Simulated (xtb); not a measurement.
Intended: HO (SMILES [OH]), doublet, at a GFN2-xTB geometry, atoms displaced at random by about 0.06 Å a coordinate, GFN2-xTB (xtb).

xtb was given this input:
```
$ xtb mol.xyz --gfn 2 --chrg 0 --uhf 1 --opt --alpb dmmf --json

# file mol.xyz
2

O      0.00616346    -0.03010228    -0.15892990
H      0.09397023     0.01571310     0.74275347
```

What the program printed (banner, timings and long lists left out):

```
   ID    Z sym.   atoms
    1    8 O      1
    2    1 H      2

           -------------------------------------------------
          |                Calculation Setup                |
           -------------------------------------------------

########################################################################
[ERROR] Program stopped due to fatal error
-2- Could not setup defaults
-1- solv_model_loadInternalParam: solvent: 'dmmf' is not parametrized
########################################################################
```

Question: Find the mistake and give the fix.

Answer: The solvent name is misspelt. The program stops before any SCF cycle: `-1- solv_model_loadInternalParam: solvent: 'dmmf' is not parametrized`. Mend: a solvent from the ALPB list, or none as in the mended run.
```diff
-$ xtb mol.xyz --gfn 2 --chrg 0 --uhf 1 --opt --alpb dmmf --json
+$ xtb mol.xyz --gfn 2 --chrg 0 --uhf 1 --opt --json
```
The mended run converges to -4.42837 Eh.
